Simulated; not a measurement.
Kinetic energies: the exact non-interacting value of the Kohn-Sham orbitals and orbital-free approximations, in hartree. Species: Zn29+ 1s1; Bh [Rn] 5f14 6d5 7s2; Eu [Xe] 4f7 6s2; Ag [Kr] 4d10 5s1; Cs43+ [Ne] 3s2. Method: non-relativistic Kohn-Sham, exchange-only LDA, spin-polarised, spherical densities, point nucleus; computed with a radial shooting solver on a logarithmic mesh with Libxc functionals. Every spin shell is full or empty, so the densities are truly spherical. Functionals are evaluated on that one density, not self-consistently.

| functional | Zn29+ | Bh | Eu | Ag | Cs43+ |
|---|---|---|---|---|---|
| exact | 448.668 | 36715.9 | 10413.8 | 5190.58 | 5819.02 |
| Thomas-Fermi | 411.72 | 35177 | 9891.2 | 4910.7 | 5438.9 |
| von Weizsacker | 448.67 | 11775 | 4005.8 | 2199.1 | 3130.0 |
| TF + vW | 860.39 | 46953 | 13897 | 7109.9 | 8568.8 |
| TF + vW/5 | 501.46 | 37533 | 10692 | 5350.6 | 6064.9 |
| LC94 | 459.25 | 36731 | 10412 | 5194.0 | 5828.0 |
| APBEK | 458.53 | 36736 | 10416 | 5197.0 | 5833.3 |
| revAPBEK | 462.54 | 36779 | 10433 | 5206.5 | 5850.2 |
| Perdew 92 | 461.67 | 36488 | 10337 | 5155.6 | 5787.3 |
| Thakkar | 460.11 | 36404 | 10337 | 5161.9 | 5806.5 |
| Pearson | 438.70 | 36441 | 10316 | 5141.9 | 5743.1 |
| LKT | 730.34 | 41953 | 12231 | 6208.7 | 7360.5 |
| PG1 | 697.58 | 40787 | 11834 | 5991.0 | 7059.4 |
| Ernzerhof | 479.41 | 36551 | 10361 | 5170.0 | 5818.5 |

Run times: 5 timed runs behind this took 0.05 to 0.37 s of wall time each (median 0.24 s), on one thread (processor not recorded).
